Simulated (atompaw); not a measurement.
radium: PAW (atompaw) pseudisation with PBE, scalar-relativistic reference atom.

* Element: Ra (Z = 88)
* Generator: atompaw 4.2.0.5
* Type: PAW
* Functional: PBE
* Relativity: scalar-relativistic
* Frozen core: [Rn]
* Valence charge: 2
* Reference configuration: 6d1 7s1 7p0
* Partial waves: 7s (bound): rc 3.00 bohr; 7s channel at 0.1 Ry: rc 3.00 bohr; 7p (bound, empty): rc 3.00 bohr; 7p channel at 1.2 Ry: rc 3.00 bohr; 6d (bound): rc 3.00 bohr; 6d channel at 2.7 Ry: rc 3.00 bohr
* Local potential: vpsmatchnc scheme with l = 3 at 0 Ry, radius 2.20 bohr
* Core correction: smooth core density matched at 2.38 bohr
* Augmentation charge: sinc compensation charge, radius 2.45 bohr; PAW radius 3.00 bohr; waves and projectors: custom polynom vanderbiltortho

Q: Estimate the cutoffs (Ry, on a coarse ladder) from which the occupation-weighted sum of valence levels, in a spherical-Bessel basis at the reference potential, stays within 10 and 1 mRy of its value at 400 Ry.

A: 6 Ry and 8 Ry.

Q: What does a ghost test show?

A: Ghost states, extra bound levels that the all-electron valence spectrum of the same l lacks: s at -251.5 eV, s at -35.1 eV, p at -33.6 eV, p at -16.2 eV. A true bound ghost makes a file unfit for plane-wave use.

Q: Is the overlap operator S = 1 + Σ q|β⟩⟨β| positive definite (Bessel basis up to 400 Ry)?

A: Yes: its lowest eigenvalue is 0.30 (s channel).

The atompaw run behind this took 13 s of wall time on one thread (processor not recorded).
